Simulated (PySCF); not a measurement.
These 3 structures share the formula C5H8N2. Method used: PBE0-D3(BJ)/def2-SVP geometry optimisation, gas phase in PySCF. Energies are electronic, without zero-point or thermal terms, for one conformer each. No frequencies were run at this level. Point groups hold within 0.08 Å.

Task: Rank from lowest to highest electronic energy at this level (kJ/mol).
A. 1,4-dimethylimidazole, `CC1=CN(C)C=N1`
B. `[CH3:1][CH2:2][n:3]1[cH:4][cH:5][cH:6][n:7]1` with C1–C2–N3–C4 107°
C. 3-dimethylaminoacrylonitrile, `CN(C)/C=C/C#N`

Result: A (0.0), B (46.2), C (123.5).

As drawn, the lowest has an aromatic ring, which the highest lacks; the highest has a C≡N group and a C=C bond outside aromatic rings, which the lowest lacks.

```json
{"SMILES": "Cc1cn(C)cn1", "E (Eh)": "-304.28528", "E rel (kJ/mol)": "0.0", "dipole (D)": "3.70", "point group": "Cs", "A, B, C (MHz)": "7254, 2025, 1616"}
{"SMILES": "CCn1cccn1", "E (Eh)": "-304.26770", "E rel (kJ/mol)": "46.2", "dipole (D)": "2.29", "point group": "C1", "A, B, C (MHz)": "6814, 2045, 1755"}
{"SMILES": "CN(C)/C=C/C#N", "E (Eh)": "-304.23824", "E rel (kJ/mol)": "123.5", "dipole (D)": "7.17", "point group": "–", "A, B, C (MHz)": "7865, 1229, 1079"}
```

Timing: 3 timed runs behind this (PBE0-D3(BJ)/def2-SVP geometry optimisation; inputs of 15 atoms) needed 31 s to 4.3 min of wall time each, on one thread of Arm Neoverse V2 (where recorded). Some hosts were shared, so the times are rough.
